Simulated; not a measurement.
Gas-phase electronic energies from the program, PBE0-D4/def2-TZVP geometries. CCSD(T)/CBS is the MP2 limit (def2-TZVPP, def2-QZVPP) plus CCSD(T) − MP2 in def2-TZVPP, frozen cores. This one scheme is used for every species. DFT in def2-TZVPP. B3LYP here is the variant with VWN-RPA as its local correlation; programs differ in this. No spin–orbit coupling; open shells (•) take unrestricted orbitals. def2 core potentials past Kr. For Sn outer-core shells are correlated without core-valence functions, which leaves a few kJ/mol of doubt a bond.

Reaction (hydrogen abstraction from the Sn–H bond): `O=C=[N][SnH3]` + `[SiH3]`• → `O=C=[N][SnH2]`• + SiH₄

| level | ΔE (eV) |
| --- | --- |
| ωB97M-V | -0.83 |
| PBE-QIDH | -0.71 |
| B3LYP | -0.84 |
| r2SCAN0 | -0.73 |
| LC-ωPBE | -0.66 |
| MP2/def2-SVP | -0.72 |
| SCS-MP2/def2-TZVPP | -0.73 |
| SCS-MP2/def2-QZVPP | -0.74 |

(1) What does CCSD(T)/CBS give? (Best estimate.)

Largest T1 diagnostic among the species: 0.018.

Answers

(1) Computed: -0.72 eV. The listed levels differ from it by -0.11, 0.01, -0.12, -0.01, 0.06, 0.00, -0.01, -0.02 eV.

From PBE to PBE0 (25 % exact exchange), in def2-TZVPP and without D4, ΔE moves by +0.05 eV. Leaving LDA and LC-ωPBE aside and taking each functional with its dispersion term where it has one, the values, not all of them listed here, spread over 0.19 eV, from BLYP-D4 to B97M-V.

CCSD(T)/CBS has its own doubt, a few kJ/mol and more with outer-core shells, so smaller differences from it don't rank the levels.

Wall-clock times of runs on species here (4 to 7 atoms): PBE0-D4/def2-TZVPP single point (4 runs), 0.45 to 1.5 s each; CCSD(T)/def2-SVP single point (4 runs), 0.15 to 4.3 s each; PBE0-D4/def2-TZVP relaxation (4 runs), 2 to 15 s each; PBE0-D4/def2-TZVP vibrational analysis (4 runs), 9 to 49 s each. They ran on 2 to 4 threads of various AMD EPYC, Arm Neoverse and Intel Xeon processors (where recorded). Some hosts were shared, and the program was a development build.
